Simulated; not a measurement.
`FCCC[SiH3]` + `[OH][Al]([OH])[O][SiH3]` → `[OH][Al]([O][SiH3])[O][SiH3]` + `CCCF`  (ligand exchange at the Si–C bond)

Computed with an electronic-structure code on PBE0-D4/def2-TZVP structures; ΔE is electronic, products minus reactants. CCSD(T)/CBS is the MP2 limit (def2-TZVPP, def2-QZVPP) plus CCSD(T) − MP2 in def2-TZVPP, frozen cores. This one scheme is used for every species. DFT in def2-TZVPP. One conformer a species, not always the lowest.

`FCCC[SiH3]`:

```xyz
14

F    -0.303   -2.633    0.214
C    -1.123   -1.602    0.646
C    -0.355   -0.305    0.686
C     0.165    0.129   -0.680
Si    1.170    1.713   -0.633
H    -1.496   -1.874    1.638
H    -1.967   -1.543   -0.049
H     0.474   -0.414    1.393
H    -1.020    0.459    1.105
H     0.788   -0.663   -1.107
H    -0.671    0.271   -1.375
H     2.351    1.550    0.258
H     0.343    2.833   -0.103
H     1.645    2.078   -1.994
```

`[OH][Al]([OH])[O][SiH3]`:

Cartesian coordinates in Å:
```
O -1.106 -1.814 1.143
Al -0.424 -1.122 -0.235
O -0.405 -1.993 -1.681
O 0.221 0.421 -0.131
Si 0.694 1.868 0.436
H -1.485 -2.691 1.134
H -0.031 -1.649 -2.490
H -0.489 2.721 0.727
H 1.534 2.550 -0.585
H 1.491 1.710 1.681
```

`[OH][Al]([O][SiH3])[O][SiH3]`:

Z-matrix (Å, degrees):
```
Si
O 1 1.623
H 1 1.487 2 110.4
H 1 1.487 2 109.7 3 -119.9
H 1 1.487 2 110.2 3 120.3
Al 2 1.669 1 168.1 3 -53.7
O 6 1.684 2 118.6 1 0.3
O 6 1.675 2 120.3 1 -179.7
H 7 0.956 6 122.4 2 179.9
Si 8 1.625 6 161.4 2 -0.1
H 10 1.487 8 109.7 6 -121.6
H 10 1.488 8 110.9 6 -1.4
H 10 1.487 8 109.7 6 118.8
```

`CCCF`:

Cartesian coordinates in Å:
```
C 0.426 0.150 -1.206
C 0.493 -0.289 0.247
C -0.728 0.101 1.040
F -1.858 -0.516 0.524
H -0.441 -0.286 -1.704
H 1.319 -0.159 -1.753
H 0.346 1.238 -1.285
H 0.619 -1.375 0.312
H 1.363 0.156 0.742
H -0.900 1.183 0.997
H -0.639 -0.203 2.087
```

| species | PBE0 energy (Eh) |
| --- | --- |
| `FCCC[SiH3]` | -508.79408 |
| `[OH][Al]([OH])[O][SiH3]` | -760.45961 |
| `[OH][Al]([O][SiH3])[O][SiH3]` | -1051.07566 |
| `CCCF` | -218.21979 |

Work out ΔE.

ΔE = (-1051.07566) + (-218.21979) − (-508.79408) − (-760.45961) = -0.04176 Eh = -1.14 eV. CCSD(T)/CBS gives -1.21 eV.

Largest T1 diagnostic among the species: 0.012.

From PBE to PBE0 (25 % exact exchange), in def2-TZVPP and without D4, ΔE moves by −0.07 eV. In def2-TZVPP, CCSD(T) changes the Hartree–Fock value by +0.28 eV (the triples alone add +0.04 eV) and MP2 changes it by +0.27 eV.

Wall-clock times of runs on species here (10 to 14 atoms): PBE0-D4/def2-TZVPP single point (4 runs), 1.7 to 4.4 s each on 2 to 8 threads; PBE0-D4/def2-TZVP relaxation (4 runs), 10 s to 2 min each on 2 to 8 threads, plus one NVIDIA H100 GPU for one of the runs; MP2/def2-QZVPP single point (3 runs), 13 to 33 s each on 4 to 8 threads; CCSD(T)/def2-QZVPP single point, 27 s on one NVIDIA H100 GPU, with 2 threads; PBE0-D4/def2-TZVP vibrational analysis (2 runs), 71 s to 2.8 min each on 4 to 8 threads; CCSD(T)/def2-TZVPP single point (4 runs), 3.6 s to 5.1 min each on 2 to 8 threads, plus one NVIDIA H100 GPU for one of the runs. They ran on various AMD EPYC, Arm Neoverse and Intel Xeon processors. The hosts and some GPUs were shared with other jobs. The program was a development build.
